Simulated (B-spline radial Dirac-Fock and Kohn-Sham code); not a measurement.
**Compton profile of Es¹⁹⁺**

System: Es¹⁹⁺ in the configuration [Xe] 4f14 5d10 6s2.

Input file task.json (cfg lists n, l and occupation; rrms is the nuclear radius in fm):

```json
{"items": [{
  "Z": 99,
  "q": 19,
  "cfg": [[1, 0, 2], [2, 0, 2], [2, 1, 6], [3, 0, 2], [3, 1, 6], [3, 2, 10], [4, 0, 2], [4, 1, 6], [4, 2, 10], [4, 3, 14], [5, 0, 2], [5, 1, 6], [5, 2, 10], [6, 0, 2]],
  "A": 252,
  "rrms": 5.8505,
  "do": ["scatter"],
  "s": [0.0, 0.05, 0.1, 0.15, 0.2, 0.25, 0.3, 0.35, 0.4, 0.45, 0.5, 0.6, 0.7, 0.8, 0.9, 1.0, 1.1, 1.2, 1.4, 1.6, 1.8, 2.0, 2.5, 3.0, 3.5, 4.0, 5.0, 6.0],
  "pz": [0, 0.1, 0.2, 0.3, 0.4, 0.5, 0.6, 0.8, 1.0, 1.2, 1.4, 1.6, 1.8, 2.0, 2.5, 3.0, 4.0, 5.0, 7.0, 10.0, 15.0, 20.0, 30.0, 40.0, 60.0, 100.0],
  "hv_scatter": [2000, 5000, 10000, 30000, 50000, 100000, 500000, 1000000]
}]}
```

Command: `python xray_run.py task.json out`

Method: the impulse approximation on Dirac-Fock orbitals of the configuration average with a finite nucleus. Computed with a radial B-spline solver. pz is in atomic units of momentum; subshell profiles are per electron, for a selection of subshells; open shells are spread over both j values by their weights.

| pz | J total | J 3s1/2 | J 5p1/2 | J 5d5/2 | J 6s1/2 |
| --- | --- | --- | --- | --- | --- |
| 1 | 4.970 | 0.0515 | 0.126 | 0.115 | 0.170 |
| 1.2 | 4.841 | 0.0512 | 0.124 | 0.114 | 0.129 |
| 1.4 | 4.716 | 0.0509 | 0.122 | 0.114 | 0.0973 |
| 1.6 | 4.598 | 0.0505 | 0.119 | 0.113 | 0.0744 |
| 1.8 | 4.484 | 0.0500 | 0.115 | 0.112 | 0.0602 |
| 2 | 4.371 | 0.0495 | 0.110 | 0.110 | 0.0530 |
| 2.5 | 4.068 | 0.0481 | 0.0930 | 0.101 | 0.0498 |
| 3 | 3.711 | 0.0463 | 0.0734 | 0.0867 | 0.0465 |
| 4 | 2.960 | 0.0422 | 0.0373 | 0.0513 | 0.0227 |
| 5 | 2.408 | 0.0375 | 0.0174 | 0.0234 | 0.00929 |
| 7 | 1.819 | 0.0275 | 0.0110 | 0.00685 | 0.00712 |
| 10 | 1.193 | 0.0148 | 0.00631 | 0.00549 | 0.00150 |
| 15 | 0.5988 | 0.00517 | 0.00119 | 0.000993 | 0.000856 |
| 20 | 0.3469 | 0.00399 | 0.00101 | 0.000496 | 0.000219 |
| 30 | 0.1435 | 0.00285 | 0.000173 | 0.000300 | 9.51e-05 |
| 40 | 0.07020 | 0.000989 | 6.66e-05 | 9.39e-05 | 4.14e-05 |
| 60 | 0.02338 | 0.000134 | 4.71e-05 | 8.25e-06 | 3.83e-06 |
| 100 | 0.005792 | 9.58e-05 | 8.58e-06 | < 1e-6 | 2.46e-06 |

Question: What is the peak value J(0), and which subshell contributes most to it?

Answer: J(0) = 5.395. The 5d5/2 subshell gives the largest part, 13 %.

Mean momentum ⟨p⟩ by subshell (a.u.): 1s1/2 129, 2s1/2 45.8, 2p1/2 59.0, 2p3/2 45.1, 3s1/2 22.4, 3p1/2 26.6, 3p3/2 22.4, 3d3/2 26.9, 3d5/2 25.7, 4s1/2 12.1, 4p1/2 13.6, 4p3/2 11.9, 4d3/2 13.4, 4d5/2 13.0, 4f5/2 14.3, 4f7/2 14.1, 5s1/2 6.41, 5p1/2 6.93, 5p3/2 6.21, 5d3/2 6.59, 5d5/2 6.39, 6s1/2 3.83.
